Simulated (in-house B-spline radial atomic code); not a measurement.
Radial electron density of neutral radon, [Xe] 4f14 5d10 6s2 6p6. Level of theory: scalar-relativistic (X2C) B97-1, spin-polarised, spherical fractional occupations, Fermi nucleus of rms radius 5.6915 fm; calculated with a B-spline radial code for spherical atoms.

One-electron X2C: radii and densities carry no picture-change correction, so inner-shell <1/r> comes out high (for 1s by about 2 % at Z = 33, 5 % at 54, 10 % at 75, 30 % at 118) and <r> low.

Columns: r (bohr), 4πr²n(r) (electrons per bohr), bar.

```
0.000233      4.3 #
0.000291    5.759 ##
0.000364    7.679 ##
0.000455    10.17 ###
0.000569    13.41 ####
0.000712     17.6 #####
0.000891    22.94 ######
 0.00111    29.52 ########
 0.00139    37.87 ##########
 0.00174       48 #############
 0.00218    60.01 ################
 0.00273    73.64 ####################
 0.00341    88.16 ########################
 0.00427    102.8 ############################
 0.00534    115.7 ###############################
 0.00668    124.9 ##################################
 0.00836    128.5 ###################################
  0.0105    125.3 ##################################
  0.0131    117.3 ################################
  0.0164    108.8 #############################
  0.0205    107.4 #############################
  0.0256    118.6 ################################
   0.032    140.7 ######################################
  0.0401    161.4 ###########################################
  0.0501    163.7 ############################################
  0.0627    145.9 #######################################
  0.0784    129.6 ###################################
  0.0981    137.6 #####################################
   0.123    155.7 ##########################################
   0.153    144.7 #######################################
   0.192    106.3 #############################
    0.24    91.51 #########################
     0.3    105.9 ############################
   0.376    100.4 ###########################
    0.47    65.52 ##################
   0.588    38.94 ##########
   0.736    31.42 ########
    0.92     25.4 #######
    1.15    15.98 ####
    1.44    9.205 ##
     1.8    6.242 ##
    2.25    4.355 #
    2.82    2.464 #
    3.53    1.042 
    4.41   0.3204 
    5.52  0.06557 
     6.9  0.00828 
    8.63 0.0005747
```

On this grid the curve has 4 maxima, near 0.00836, 0.0501, 0.123, 0.3 bohr.

The 6p down radial function P(r) = rR(r), positive near the nucleus:

```csv
r (bohr),P
0.000569,0.0008297
0.000891,0.001541
0.00139,0.002899
0.00218,0.00557
0.00341,0.01072
0.00534,0.02047
0.00836,0.0379
0.0131,0.06575
0.0205,0.1003
0.032,0.1191
0.0501,0.07226
0.0784,-0.06676
0.123,-0.161
0.192,0.02302
0.3,0.2301
0.47,-0.08259
0.736,-0.3475
1.15,0.1621
1.8,0.6968
2.82,0.5884
4.41,0.2271
6.9,0.03708
```

Cost: a run of the calculation behind this took 0.76 s (wall time) on one thread (processor not recorded).
